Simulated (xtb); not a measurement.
Method: GFN2-xTB in xtb.

```
xtb start.xyz --ohess tight --gfn 2 --chrg 0 --uhf 0 --iterations 400

# start.xyz
9

C      1.483170     0.326159    -0.254243
N      0.257007     0.432208    -0.473518
C     -0.708485    -0.174789     0.392401
O     -1.756003    -0.721073    -0.346707
H      2.168128     0.821325    -0.926837
H      1.916242    -0.230163     0.582758
H     -0.299724    -0.986158     1.013802
H     -1.081357     0.626538     1.057854
H     -1.978977    -0.094047    -1.045512
```

Output:

```
[...]
        12        2.0000           -0.3930018             -10.6941 (HOMO)
        13                         -0.2571245              -6.9967 (LUMO)
        14                          0.0766496               2.0857
        15                          0.0796742               2.1680
        16                          0.1363901               3.7114
        17                          0.1431029               3.8940
       ...                                ...                  ...
        21                          0.5659507              15.4003
      -------------------------------------------------------------
                  HL-Gap            0.1358773 Eh            3.6974 eV
             Fermi-level           -0.3250631 Eh           -8.8454 eV


         :::::::::::::::::::::::::::::::::::::::::::::::::::::
         ::                     SUMMARY                     ::
         :::::::::::::::::::::::::::::::::::::::::::::::::::::
         :: total energy             -13.772485481759 Eh    ::
         :: gradient norm              0.000411287196 Eh/a0 ::
         :: HOMO-LUMO gap              3.697409947171 eV    ::
         ::.................................................::
         :: SCC energy               -13.923062426861 Eh    ::
         :: -> isotropic ES            0.029880158684 Eh    ::
         :: -> anisotropic ES          0.000304813965 Eh    ::
         :: -> anisotropic XC          0.010508207010 Eh    ::
         :: -> dispersion             -0.003458914453 Eh    ::
         :: repulsion energy           0.150576945102 Eh    ::
         :: add. restraining           0.000000000000 Eh    ::
         :: total charge              -0.000000000000 e     ::
         :::::::::::::::::::::::::::::::::::::::::::::::::::::

           -------------------------------------------------
          |                Numerical Hessian                |
           -------------------------------------------------
step length          :   0.00500
SCC accuracy         :   0.30000
Hessian scale factor :   1.00000
frozen atoms in %    :   0.00000    0
RMS gradient         :   0.00041
estimated CPU  time      0.00 min
estimated wall time      0.00 min

writing file <hessian>.

 projected vibrational frequencies (cm⁻¹)
eigval :       -0.00    -0.00    -0.00    -0.00     0.00     0.00
eigval :       96.88   283.33   381.16   483.28   676.95   965.50
eigval :      988.45  1008.15  1101.04  1128.31  1212.25  1287.34
eigval :     1336.50  1418.36  1445.01  1760.67  2800.82  2872.05
eigval :     2893.16  3074.08  3532.18
           -------------------------------------------------
          |                Property Printout                |
           -------------------------------------------------

    * Orbital Energies and Occupations

         #    Occupation            Energy/Eh            Energy/eV
      -------------------------------------------------------------
         1        2.0000           -0.6963833             -18.9496
         2        2.0000           -0.6627875             -18.0354
         3        2.0000           -0.6300219             -17.1438
         4        2.0000           -0.5963977             -16.2288
         5        2.0000           -0.5620395             -15.2939
         6        2.0000           -0.5467802             -14.8786
         7        2.0000           -0.5413040             -14.7296
         8        2.0000           -0.4992575             -13.5855
         9        2.0000           -0.4929570             -13.4140
        10        2.0000           -0.4634527             -12.6112
        11        2.0000           -0.4192580             -11.4086
        12        2.0000           -0.3930018             -10.6941 (HOMO)
        13                         -0.2571245              -6.9967 (LUMO)
        14                          0.0766496               2.0857
        15                          0.0796742               2.1680
        16                          0.1363901               3.7114
        17                          0.1431029               3.8940
        18                          0.1588980               4.3238
        19                          0.2253527               6.1322
        20                          0.3015769               8.2063
        21                          0.5659507              15.4003
      -------------------------------------------------------------
                  HL-Gap            0.1358773 Eh            3.6974 eV
             Fermi-level           -0.3250631 Eh           -8.8454 eV

     #   Z          covCN         q      C6AA      α(0)
     1   6 C        2.795     0.040    27.092     8.527
     2   7 N        1.819    -0.220    26.629     7.646
     3   6 C        3.640     0.158    18.378     6.165
     4   8 O        1.657    -0.432    21.470     6.255
     5   1 H        0.926     0.061     2.188     2.313
     6   1 H        0.924     0.019     2.747     2.592
     7   1 H        0.923     0.033     2.543     2.494
     8   1 H        0.922     0.033     2.544     2.494
     9   1 H        0.805     0.308     0.699     1.313

 Mol. C6AA /au·bohr⁶  :        695.980533
 Mol. C8AA /au·bohr⁸  :      14571.769930
 Mol. α(0) /au        :         39.798544

Wiberg/Mayer (AO) data.
largest (>0.10) Wiberg bond orders for each atom

 ---------------------------------------------------------------------------
     #   Z sym  total        # sym  WBO       # sym  WBO       # sym  WBO
 ---------------------------------------------------------------------------
     1   6 C    3.966 --     2 N    1.977     5 H    0.966     6 H    0.952
     2   7 N    3.090 --     1 C    1.977     3 C    1.018
     3   6 C    3.959 --     2 N    1.018     4 O    1.009     7 H    0.956
                             8 H    0.940
     4   8 O    1.972 --     3 C    1.009     9 H    0.888
     5   1 H    0.996 --     1 C    0.966
     6   1 H    1.000 --     1 C    0.952
     7   1 H    0.999 --     3 C    0.956
     8   1 H    0.999 --     3 C    0.940
     9   1 H    0.905 --     4 O    0.888
 ---------------------------------------------------------------------------

Topologies differ in total number of bonds
Writing topology from bond orders to xtbtopo.mol

molecular dipole:
                 x           y           z       tot (Debye)
 q only:        0.308       0.390       0.013
   full:        0.565       0.424       0.242       1.898
molecular quadrupole (traceless):
                xx          xy          yy          xz          yz          zz
 q only:        1.114      -2.075      -2.052       1.032      -0.573       0.938
  q+dip:        1.367      -3.870      -2.557       1.134      -1.080       1.190
   full:        1.198      -3.461      -2.331       1.256      -0.381       1.133

           -------------------------------------------------
          |                Geometry Summary                 |
           -------------------------------------------------

      molecular mass/u    :       59.0672837
   center of mass at/Å    :       -0.2448163      -0.0596984      -0.1664647
  moments of inertia/u·Å² :        0.1509949E+02   0.1070541E+03   0.1135262E+03
rotational constants/cm⁻¹ :        0.1116437E+01   0.1574683E+00   0.1484911E+00

 * 7 selected distances

     #   Z          #   Z                                           value/Å
     1   6 C        2   7 N                                       1.2501216
     3   6 C        4   8 O                                       1.3935570 (max)
     1   6 C        5   1 H                                       1.0801573
     1   6 C        6   1 H                                       1.0943566
     3   6 C        7   1 H                                       1.1007019
     3   6 C        8   1 H                                       1.1063392
     4   8 O        9   1 H                                       0.9649910 (min)
Molecule has no symmetry elements
It seems to be the C1 point group

 * 4 distinct bonds (by element types)

   Z      Z             #   av. dist./Å        max./Å        min./Å
   1 H    6 C           4     1.0953887     1.1063392     1.0801573
   6 C    7 N           1     1.2501216     1.2501216     1.2501216
   1 H    8 O           1     0.9649910     0.9649910     0.9649910
   6 C    8 O           1     1.3935570     1.3935570     1.3935570

           -------------------------------------------------
          |               Frequency Printout                |
           -------------------------------------------------
 projected vibrational frequencies (cm⁻¹)
eigval :       -0.00    -0.00    -0.00    -0.00     0.00     0.00
eigval :       96.88   283.33   381.16   483.28   676.95   965.50
eigval :      988.45  1008.15  1101.04  1128.31  1212.25  1287.34
eigval :     1336.50  1418.36  1445.01  1760.67  2800.82  2872.05
eigval :     2893.16  3074.08  3532.18
 reduced masses (amu)
   1:  9.15   2: 11.03   3: 13.14   4: 12.04   5: 12.90   6: 10.78   7: 10.79   8:  5.08
   9:  6.40  10:  9.72  11:  4.19  12:  8.97  13:  4.26  14:  5.61  15: 10.31  16:  5.39
  17:  5.28  18:  3.32  19:  3.51  20:  2.10  21:  1.83  22: 12.66  23:  1.77  24:  1.61
  25:  1.70  26:  1.80  27:  1.87
 IR intensities (km·mol⁻¹)
   1:  1.51   2:  0.48   3:  0.93   4:  0.06   5:  0.84   6:  0.81   7:  6.29   8: 83.63
   9:108.42  10: 10.35  11:  6.79  12: 46.09  13: 12.83  14:  7.36  15:114.75  16:  2.20
  17: 23.90  18: 26.33  19:109.33  20:  2.26  21:  0.29  22: 39.70  23: 58.31  24: 43.22
  25:115.88  26: 20.84  27: 18.33
 Raman intensities (Ä⁴*amu⁻¹)
   1:  0.00   2:  0.00   3:  0.00   4:  0.00   5:  0.00   6:  0.00   7:  0.00   8:  0.00
   9:  0.00  10:  0.00  11:  0.00  12:  0.00  13:  0.00  14:  0.00  15:  0.00  16:  0.00
  17:  0.00  18:  0.00  19:  0.00  20:  0.00  21:  0.00  22:  0.00  23:  0.00  24:  0.00
  25:  0.00  26:  0.00  27:  0.00
 output can be read by thermo (or use thermo option).
 writing <g98.out> molden fake output.
 recommended (thermochemical) frequency scaling factor: 1.0
           -------------------------------------------------
          |             Thermodynamic Functions             |
           -------------------------------------------------

c1  symmetry found (for desy threshold:  0.10E+00) used in thermo

          ...................................................
          :                      SETUP                      :
          :.................................................:
          :  # frequencies                          21      :
          :  # imaginary freq.                       0      :
          :  linear?                             false      :
          :  only rotor calc.                    false      :
          :  symmetry                               c1      :
          :  rotational number                       1      :
          :  scaling factor                  1.0000000      :
          :  rotor cutoff                   50.0000000 cm⁻¹ :
          :  imag. cutoff                  -20.0000000 cm⁻¹ :
          :.................................................:

    mode    ω/cm⁻¹     T·S(HO)/kcal·mol⁻¹    T·S(FR)/kcal·mol⁻¹   T·S(vib)
   ------------------------------------------------------------------------
       1     96.88    -1.04836 ( 93.37%)    -0.85996 (  6.63%)    -1.03588
       2    283.33    -0.45125 ( 99.90%)    -0.54247 (  0.10%)    -0.45134
   ------------------------------------------------------------------------

   temp. (K)  partition function   enthalpy   heat capacity  entropy
                                   cal/mol     cal/K/mol   cal/K/mol   J/K/mol
 298.15  VIB   5.14                 1308.254      9.677      7.600
         ROT  0.327E+05              888.752      2.981     23.640
         INT  0.168E+06             2197.006     12.658     31.240
         TR   0.439E+27             1481.254      4.968     38.131
         TOT                        3678.2599    17.6263    69.3711   290.2489

       T/K    H(0)-H(T)+PV         H(T)/Eh          T*S/Eh         G(T)/Eh
   ------------------------------------------------------------------------
    298.15    0.586168E-02    0.759050E-01    0.329605E-01    0.429445E-01
   ------------------------------------------------------------------------

         :::::::::::::::::::::::::::::::::::::::::::::::::::::
         ::                  THERMODYNAMIC                  ::
         :::::::::::::::::::::::::::::::::::::::::::::::::::::
         :: total free energy         -13.729540961913 Eh   ::
         ::.................................................::
         :: total energy              -13.772485481759 Eh   ::
         :: zero point energy           0.070043309761 Eh   ::
         :: G(RRHO) w/o ZPVE           -0.027098789915 Eh   ::
         :: G(RRHO) contrib.            0.042944519846 Eh   ::
         :::::::::::::::::::::::::::::::::::::::::::::::::::::

optimized geometry written to: xtbopt.xyz

           -------------------------------------------------
          | TOTAL ENERGY              -13.772485481759 Eh   |
          | TOTAL ENTHALPY            -13.696580491773 Eh   |
          | TOTAL FREE ENERGY         -13.729540961913 Eh   |
          | GRADIENT NORM               0.000411285191 Eh/α |
          | HOMO-LUMO GAP               3.697409711722 eV   |
           -------------------------------------------------

------------------------------------------------------------------------
```

Cost: very roughly 0.18 core-seconds.
